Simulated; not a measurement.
Pm, 61 electrons, occupied as [Kr] 4d10 4f5 5s2 5p5.75 6s2 5d0.25 (fractional occupations, a model configuration).

Calculated with a radial shooting solver on a logarithmic mesh with Libxc functionals: scalar-relativistic Kohn-Sham, PBE, spin-polarised, spherical densities, point nucleus; open shells are filled with parallel spins first (spin-orbit coupling, left out, can overturn this in heavy ions).

Energy parts (eV):
| part | energy |
|---|---|
| total | -272672.65 |
| kinetic | 290852.41 |
| electron-nucleus | -663020.67 |
| Hartree | 105721.39 |
| exchange-correlation | -6225.78 |

Orbitals (lengths in bohr, moments of r in powers of bohr; <r^-3> diverges for s and p1/2):
orbital	occ.	eigenvalue (eV)	<r^4>	<r^-3>	<r>
1s up	1	-45024.59	1.417e-06	-	0.02318
1s down	1	-45024.58	1.417e-06	-	0.02318
2s up	1	-7320.323	0.0002295	-	0.09895
2s down	1	-7320.294	0.0002295	-	0.09895
2p up	3	-6536.891	0.0001696	9578	0.08711
2p down	3	-6536.864	0.0001696	9578	0.08710
3s up	1	-1596.842	0.009092	-	0.2606
3s down	1	-1595.397	0.009068	-	0.2604
3p up	3	-1350.880	0.009509	1964	0.2589
3p down	3	-1349.440	0.009478	1967	0.2587
3d up	5	-1013.776	0.007729	267.4	0.2363
3d down	5	-1012.661	0.007692	267.9	0.2361
4s up	1	-319.1351	0.2292	-	0.5931
4s down	1	-315.3488	0.2289	-	0.5929
4p up	3	-238.4708	0.3013	429.7	0.6281
4p down	3	-234.6684	0.3010	429.7	0.6278
4d up	5	-124.5822	0.4947	48.33	0.6887
4d down	5	-120.7560	0.4970	48.32	0.6887
4f up	5	-3.8858	7.696	5.586	1.033
4f down	0	-0.5246	32.90	5.211	1.160
5s up	1	-43.3906	7.897	-	1.432
5s down	1	-40.8120	8.373	-	1.450
5p up	3	-23.9373	15.98	58.50	1.677
5p down	2.75	-21.8985	17.59	55.09	1.711
5d up	0.25	-2.3522	300.2	2.296	3.076
5d down	0	-1.6032	532.3	1.749	3.473
6s up	1	-3.7881	668.7	-	4.261
6s down	1	-3.4636	779.9	-	4.422
6p up	0	-1.3201	2676	3.381	5.905
6p down	0	-1.1847	3228	2.996	6.174

The highest occupied level is 5d up at -2.352 eV. The density falls to 0.001 e/bohr^3 at r = 5.34 bohr. Summed over all electrons, <r^2> = 86.86 bohr^2, which gives a Langevin (diamagnetic) susceptibility term of -68.8 x 10^-6 cm^3/mol. Spin moment in Bohr magnetons: 5.5.

The run behind this took 0.35 s on one thread (processor not recorded).
